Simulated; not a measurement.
The sulfur ion S+, configuration [Ne] 3s2 3p3.

All-electron calculation, non-relativistic Kohn-Sham, BLYP, spin-polarised, spherical densities, point nucleus; open shells are filled with parallel spins first. Program: a radial shooting solver on a logarithmic mesh with Libxc functionals.

Energy parts (eV):
| part | energy |
|---|---|
| total | -10823.300 |
| kinetic | 10811.066 |
| electron-nucleus | -25588.758 |
| Hartree | 4644.131 |
| exchange-correlation | -689.739 |

Orbitals (lengths in bohr, moments of r in powers of bohr):
| orbital | occ. | eigenvalue (eV) | <1/r> | <r> |
|---|---|---|---|---|
| 1s up | 1 | -2410.710 | 15.56 | 0.09730 |
| 1s down | 1 | -2410.249 | 15.56 | 0.09729 |
| 2s up | 1 | -221.7550 | 3.045 | 0.4814 |
| 2s down | 1 | -221.3310 | 3.044 | 0.4813 |
| 2p up | 3 | -168.1374 | 2.955 | 0.4431 |
| 2p down | 3 | -167.5389 | 2.953 | 0.4430 |
| 3s up | 1 | -28.3636 | 0.8420 | 1.632 |
| 3s down | 1 | -25.3975 | 0.8369 | 1.654 |
| 3p up | 3 | -17.5870 | 0.7221 | 1.873 |
| 3p down | 0 | -14.8767 | 0.6999 | 1.952 |
| 3d up | 0 | -4.4038 | 0.4022 | 3.276 |

The highest occupied level is 3p up at -17.587 eV. The electron density at the nucleus is 2677 e/bohr^3. Summed over all electrons, <r^2> = 20.67 bohr^2, which gives a Langevin (diamagnetic) susceptibility term of -16.4 x 10^-6 cm^3/mol.

Time and hardware: the run behind this took 0.13 s of wall time on one thread (processor not recorded).
